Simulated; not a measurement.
Basis sets compared for Cu(THT)(SH) (C4H9CuS2). Charge 0, multiplicity 1. Geometry B3LYP-D4/def2-SVP. The program on 4 threads of Arm Neoverse V2 on a shared host; times are rough, and most runs start from earlier orbitals.

| atom | x (Å) | y (Å) | z (Å) |
| --- | --- | --- | --- |
| Cu1 | -1.4705 | -1.3051 | 1.2258 |
| S2 | 0.6425 | -0.5515 | 1.2777 |
| C3 | 0.3121 | 1.2548 | 0.9262 |
| C4 | 0.6724 | 1.4868 | -0.5482 |
| C5 | 0.4450 | 0.1744 | -1.3066 |
| C6 | 1.1169 | -0.9160 | -0.4783 |
| H7 | 0.9180 | 1.8550 | 1.6186 |
| H8 | -0.7494 | 1.4400 | 1.1348 |
| H9 | 0.0741 | 2.3128 | -0.9628 |
| H10 | 1.7327 | 1.7776 | -0.6287 |
| H11 | -0.6335 | -0.0414 | -1.3896 |
| H12 | 0.8611 | 0.2099 | -2.3261 |
| H13 | 0.7803 | -1.9330 | -0.7178 |
| H14 | 2.2146 | -0.8729 | -0.5481 |
| S15 | -3.5219 | -1.9050 | 0.9566 |
| H16 | -3.3942 | -2.9864 | 1.7664 |

The 6-31G sets use Cartesian d functions. LC-ωPBE has ω = 0.4 bohr⁻¹.

Binding counts from free atoms (Cu doublet, S triplet, C triplet, H doublet) in the same basis, without a counterpoise term.

| level | functions | energy (Eh) | HOMO (eV) | LUMO (eV) | binding per atom (eV) | wall time |
| --- | --- | --- | --- | --- | --- | --- |
| HF/STO-3G | 65 | -2561.4359 | -1.88 | 4.81 | – | 1.8 s |
| HF/6-31G | 109 | -2590.2724 | -8.07 | 2.62 | 2.67 | 0.95 s |
| PBE-D4/def2-SVP | 168 | -2593.4136 | -3.95 | -1.10 | 3.99 | 2.6 s |
| PBE-D4/def2-TZVP | 297 | -2594.1205 | -4.41 | -1.49 | 3.94 | 4.8 s |
| PBE0-D4/def2-SVP | 168 | -2593.5129 | -5.11 | -0.16 | 3.92 | 3.6 s |
| PBE0-D4/def2-TZVP | 297 | -2594.2024 | -5.51 | -0.56 | 3.88 | 9.5 s |
| LC-ωPBE/def2-TZVP | 297 | -2594.3682 | -8.13 | 1.68 | 3.84 | 6 s |

Task: Estimate the rows for PBE-D4/def2-TZVPD, PBE0-D4/def2-TZVPD, LC-ωPBE/def2-TZVPD.

Result: 
```json
{"level": "PBE-D4/def2-TZVPD", "functions": "369", "energy (Eh)": "-2594.1247", "HOMO (eV)": "-4.54", "LUMO (eV)": "-1.65", "binding per atom (eV)": "3.95", "wall time": "8.5 s"}
{"level": "PBE0-D4/def2-TZVPD", "functions": "369", "energy (Eh)": "-2594.2057", "HOMO (eV)": "-5.61", "LUMO (eV)": "-0.79", "binding per atom (eV)": "3.88", "wall time": "13 s"}
{"level": "LC-ωPBE/def2-TZVPD", "functions": "369", "energy (Eh)": "-2594.3713", "HOMO (eV)": "-8.20", "LUMO (eV)": "0.95", "binding per atom (eV)": "3.84", "wall time": "11 s"}
```
